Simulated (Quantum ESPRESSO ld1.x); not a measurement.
Problem. All-electron atom: the radium ion Ra7+ in [Hg] 6p1. All-electron calculation, scalar-relativistic Kohn-Sham, LDA (Slater exchange, Perdew-Zunger correlation), spin-polarised, spherical densities, point nucleus; open shells are filled with parallel spins first. Program: ld1.x of Quantum ESPRESSO 7.5. Some entries of the table are withheld. Estimate them.

orbital,occ.,eigenvalue (eV),<1/r> (bohr^-1)
1s up,1,-104248,113.7
1s down,1,-104248,113.7
2s up,1,-19226.6,26.75
2s down,1,-19226.6,26.75
2p up,3,-16211.7,22.82
2p down,3,-16211.7,22.82
3s up,1,-4830.28,9.888
3s down,1,-4830.25,9.887
3p up,3,-3983.82,8.770
3p down,3,-3983.79,8.770
3d up,5,-3199.67,8.179
3d down,5,-3199.64,8.179
4s up,1,-1245.56,4.297
4s down,1,-1245.51,4.298
4p up,3,-968.627,3.815
4p down,3,-968.577,3.815
4d up,5,-673.415,3.444
4d down,5,-673.361,3.444
4f up,7,-354.122,3.089
4f down,7,-354.066,3.089
5s up,1,-322.904,1.901
5s down,1,-322.785,1.901
5p up,3,-239.588,1.643
5p down,3,-239.450,1.644
5d up,5,-148.378,1.342
5d down,5,-148.136,1.344
6s up,1,-108.762,(1)
6s down,1,-107.887,(2)
6p up,1,(3),(4)
6p down,0,(5),(6)
5f up,0,-68.2135,0.8674
5f down,0,-67.5355,0.8740
7s up,0,-53.5335,0.4673
7s down,0,-52.9888,0.4628

Solution. 
(1) 6s up <1/r> (bohr^-1): 0.8471
(2) 6s down <1/r> (bohr^-1): 0.8504
(3) 6p up eigenvalue (eV): -86.0656
(4) 6p up <1/r> (bohr^-1): 0.7243
(5) 6p down eigenvalue (eV): -85.0563
(6) 6p down <1/r> (bohr^-1): 0.7255

The run behind this took 1.1 s of wall time on one thread (processor not recorded).
